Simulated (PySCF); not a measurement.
H$_{4}$GeO$_{2}$Se$_{2}$ (SMILES [OH][Ge]([OH])([SeH])[SeH]), singlet, at a GFN2-xTB geometry; CASSCF(4,3)/STO-3G (PySCF).

This input is right and runs as meant.

The PySCF input:
```python
from pyscf import gto, scf, mcscf
import numpy

mol = gto.Mole()
mol.atom = '''
    O     0.16099865   -2.09664225    0.28770649
    Ge   -0.04748311   -0.43771113   -0.25352984
    O    -0.51473350   -0.48336871   -1.96150684
    Se   -1.84725819    0.27659554    1.09610044
    Se    1.98858233    0.76782308   -0.36553452
    H     0.97765743   -2.54440253    0.07446163
    H    -1.25609909   -1.04860244   -2.17308936
    H    -1.88318485    1.58461260    0.48251193
    H     1.70594428    1.14500313   -1.71976793
'''
mol.basis = 'sto-3g'
mol.verbose = 3
mol.build()

mf = scf.RHF(mol)
mf.kernel()
mc = mcscf.CASSCF(mf, 3, 4)
mc.fix_spin_(ss=0.0)
mc.kernel()
occ = numpy.linalg.eigvalsh(mc.fcisolver.make_rdm1(mc.ci, mc.ncas, mc.nelecas))[::-1]
ss = mc.fcisolver.spin_square(mc.ci, mc.ncas, mc.nelecas)[0]
print('natural occupations', occ.round(4), ' <S^2>', round(ss, 4))
```

It converges to -6948.97820 Eh.

Edit:
```diff
 mf.kernel()
-mc = mcscf.CASSCF(mf, 3, 4)
+mc = mcscf.CASSCF(mf, 3, 5)
 mc.fix_spin_(ss=0.0)
```

Task: What happens when this is run?

Result: The active electrons leave an odd number for the core. The run stops with an error: `AssertionError`.

Edit:
```diff
 mf.kernel()
-mc = mcscf.CASSCF(mf, 3, 4)
+mc = mcscf.CASSCF(mf, 69, 4)
 mc.fix_spin_(ss=0.0)
```

Task: Predict the outcome of the edited job.

Result: The active space reaches past the basis. The run stops with an error: `AssertionError`.

Edit:
```diff
 mc.fix_spin_(ss=0.0)
+mc.max_cycle_macro = 1
 mc.kernel()
```

Task: What does the program do after this edit?

Result: max_cycle_macro is too small. The run doesn't converge: `natural occupations [1.9997 1.9979 0.0024]  <S^2> 0.0`.
